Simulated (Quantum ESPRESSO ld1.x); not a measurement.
At7+, 78 electrons, occupied as [Xe] 4f14 5d10. Calculated with ld1.x of Quantum ESPRESSO 7.5: Dirac Kohn-Sham, LDA (Slater exchange, VWN5 correlation), spin-unpolarised, spherical densities, point nucleus.

Normalised radial functions P(r) = r R(r) (large component), r in bohr:

r,5p1/2,5d3/2,5d5/2
0.0005904,0.0095,0.0000,0.0000
0.0006819,0.0108,0.0000,0.0000
0.0007938,0.0125,0.0000,0.0000
0.0009168,0.0143,0.0000,0.0000
0.001059,0.0164,0.0000,0.0000
0.001233,0.0190,0.0001,0.0000
0.001423,0.0219,0.0001,0.0000
0.001644,0.0254,0.0001,0.0000
0.001914,0.0297,0.0002,0.0001
0.00221,0.0346,0.0002,0.0001
0.002553,0.0404,0.0003,0.0001
0.002972,0.0477,0.0005,0.0002
0.003432,0.0559,0.0006,0.0003
0.003995,0.0663,0.0009,0.0005
0.004614,0.0781,0.0013,0.0007
0.005329,0.0919,0.0018,0.0011
0.006203,0.1091,0.0026,0.0016
0.007164,0.1282,0.0037,0.0024
0.008274,0.1501,0.0053,0.0035
0.009632,0.1765,0.0076,0.0053
0.01112,0.2045,0.0108,0.0078
0.01285,0.2348,0.0151,0.0113
0.01496,0.2683,0.0216,0.0166
0.01727,0.2999,0.0301,0.0238
0.01995,0.3287,0.0417,0.0338
0.02322,0.3525,0.0581,0.0483
0.02682,0.3641,0.0788,0.0668
0.03097,0.3595,0.1053,0.0910
0.03606,0.3308,0.1406,0.1237
0.04164,0.2752,0.1811,0.1621
0.04809,0.1883,0.2279,0.2072
0.05599,0.0630,0.2818,0.2604
0.06466,-0.0812,0.3327,0.3121
0.07527,-0.2445,0.3784,0.3611
0.08693,-0.3859,0.4042,0.3926
0.1004,-0.4843,0.4014,0.3982
0.1169,-0.5068,0.3548,0.3630
0.135,-0.4257,0.2605,0.2808
0.1559,-0.2386,0.1164,0.1482
0.1815,0.0499,-0.0784,-0.0378
0.2096,0.3540,-0.2781,-0.2351
0.242,0.6097,-0.4558,-0.4182
0.2818,0.7377,-0.5729,-0.5502
0.3254,0.6641,-0.5785,-0.5770
0.3758,0.3914,-0.4614,-0.4846
0.4375,-0.0588,-0.2115,-0.2591
0.5053,-0.5406,0.1102,0.0463
0.5835,-0.9630,0.4595,0.3898
0.6793,-1.2439,0.7900,0.7268
0.7845,-1.3089,1.0106,0.9639
0.9061,-1.1940,1.1091,1.0849
1.055,-0.9449,1.0783,1.0783
1.218,-0.6682,0.9457,0.9643
1.418,-0.4050,0.7406,0.7707
1.638,-0.2197,0.5294,0.5619
1.891,-0.1028,0.3387,0.3671
2.202,-0.0384,0.1847,0.2049
2.543,-0.0124,0.0898,0.1021
2.937,-0.0032,0.0371,0.0434
3.419,-0.0006,0.0119,0.0144
3.949,-0.0001,0.0033,0.0041
4.56,0.0000,0.0007,0.0009
5.309,0.0000,0.0001,0.0001
6.131,0.0000,0.0000,0.0000

5p1/2: eigenvalue -224.38 eV, 3 radial nodes at r = 0.0598, 0.177, 0.430 bohr, <r> = 0.830 bohr, 90 % of the charge inside 1.19 bohr. 5d3/2: eigenvalue -125.86 eV, 2 radial nodes at r = 0.171, 0.482 bohr, <r> = 1.07 bohr, 90 % of the charge inside 1.56 bohr. 5d5/2: eigenvalue -121.65 eV, 2 radial nodes at r = 0.176, 0.495 bohr, <r> = 1.10 bohr, 90 % of the charge inside 1.61 bohr.

The calculation behind this took 1.5 s (wall time) on one thread (processor not recorded).
